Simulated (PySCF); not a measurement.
The same groups moved round the core (pyridine hydroxy+boryl). All species are isolated molecules in the gas phase. One relaxed conformer stands for each flexible species; it need not be the lowest. Strings in code marks are SMILES.

The T1 excitation (TDA) from two functionals at the same geometries (B3LYP-D3(BJ)/def2-SVP), both in PySCF: PBE-D3(BJ)/def2-TZVP and TPSSh-D3(BJ)/def2-TZVP. Excitations are Tamm–Dancoff values on a coarser integration grid. The basis has no diffuse functions, so Rydberg states are missing or too high.

```
species           TPSSh-D3(BJ)/def2-TZVP (eV)
----------------  ---------------------------
`Bc1cc(O)ccn1`                           2.98
`c1nc(ccc1O)B`                           3.16
`c1(O)nc(B)ccc1`                         2.86
`Oc1c(cccn1)B`                           3.10
`Bc1cnccc1O`                             3.54
`c1(B)c(cccn1)O`                         2.91
```

Task: What does PBE-D3(BJ)/def2-TZVP give for each?

Result: 
- `Bc1cc(O)ccn1`: 2.48
- `c1nc(ccc1O)B`: 2.74
- `c1(O)nc(B)ccc1`: 2.67
- `Oc1c(cccn1)B`: 2.90
- `Bc1cnccc1O`: 2.92
- `c1(B)c(cccn1)O`: 2.46
Over these rows, drawn at random from the members with no instability flagged (it was tested for open shells, ions and some series alone), PBE minus TPSSh-D3(BJ): mean -0.39 eV, from -0.62 eV to -0.19 eV.
